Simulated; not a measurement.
Os I, 76 electrons, occupied as [Xe] 4f14 5d6 6s2. All-electron calculation, scalar-relativistic Kohn-Sham, MS2 meta-GGA, spin-polarised, spherical densities, finite nucleus; open shells are filled with parallel spins first (spin-orbit coupling, left out, can overturn this in heavy ions); meta-GGA in the generalised Kohn-Sham scheme; Fermi nuclear charge, rms radius 5.4126 fm. Program: a radial shooting solver on a logarithmic mesh with Libxc functionals.

Normalised radial functions P(r) = r R(r), r in bohr:

```
   r/bohr * 5d up, o 6s up (the largest magnitude, 0.812, reaches the edge; | marks zero, & curves that meet)
 0.001729                             *o
 0.002772                             *o
  0.00448                             * o
 0.007239                             * o
   0.0117                             * o
  0.01876                             &
  0.03031                           o |*
  0.04899                          o  |   *
  0.07917                            o|      *
   0.1269                             |   o   *
   0.2051                             *o
   0.3315                 *    o      |
   0.5357                        *    | o
   0.8588                             |         o      *
    1.388                       o     |                          *
    2.243       o                     |                  *
    3.625             o               |      *
    5.811                        o    |*
    9.391                             &
    15.18                             &
```

5d up: eigenvalue -7.269 eV, 2 radial nodes at r = 0.204, 0.602 bohr, <r> = 1.79 bohr, 90 % of the charge inside 2.82 bohr. 6s up: eigenvalue -6.661 eV, 5 radial nodes at r = 0.0210, 0.0838, 0.217, 0.496, 1.21 bohr, <r> = 2.91 bohr, 90 % of the charge inside 4.32 bohr.

Timing: the run behind this took 0.35 s (wall time) on one thread of Arm Neoverse N1. The host was shared with other jobs.
